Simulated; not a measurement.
Reaction (substitution at a C–B bond): `BC(F)(F)F` + `[OH][SnH2][F]` → `[F][SnH2][O]C(F)(F)F` + BH₃

Program: an electronic-structure code. Geometries: PBE0-D4/def2-TZVP. ΔE: electronic, gas phase. CBS: MP2 limit from def2 TZ/QZ plus the TZ coupled-cluster correction, frozen cores. This one scheme is used for every species. Functionals use def2-TZVPP. B3LYP here is the variant with VWN-RPA as its local correlation; programs differ in this. def2 core potentials past Kr. For Sn outer-core shells are correlated without core-valence functions, which leaves a few kJ/mol of doubt a bond. One conformer a species, not always the lowest.

**Question.** Is it downhill or uphill in electronic energy at CCSD(T)/CBS, and by how much? (An estimate is asked.)

**Answer.** The program gave: Nearly level: ΔE = -2.8 kJ/mol.

**Question.** What do these levels give: r2SCAN-D4, r2SCAN, B3LYP, HF/def2-TZVPP, SCS-MP2/def2-TZVPP, CCSD/CBS(def2)? (Best estimate.)

**Answer.** The program gave: r2SCAN-D4 -8.1, r2SCAN -7.0, B3LYP 1.7, HF/def2-TZVPP -24.0, SCS-MP2/def2-TZVPP -7.0, CCSD/CBS(def2) -3.6 kJ/mol.

Largest T1 diagnostic among the species: 0.014.

From PBE to PBE0 (25 % exact exchange), in def2-TZVPP and without D4, ΔE moves by −10.4 kJ/mol. The D4 term adds −5.2 kJ/mol with B3LYP and −3.0 kJ/mol with PBE0; it sums over pairs of atoms, weighted by their polarisabilities, and B3LYP, whose exchange is more repulsive, gets the larger term. In def2-TZVPP, CCSD(T) changes the Hartree–Fock value by +15.1 kJ/mol (the triples alone add +0.8 kJ/mol) and MP2 changes it by +17.5 kJ/mol.

Wall-clock times of runs on species here (4 to 9 atoms): PBE0-D4/def2-TZVPP single point (4 runs), 0.45 to 6.5 s each; PBE0-D4/def2-TZVP vibrational analysis (3 runs), 3.5 to 88 s each. They ran on 2 threads of AMD EPYC 7R13 (where recorded). Some hosts were shared, so the times are rough. The program was a development build.
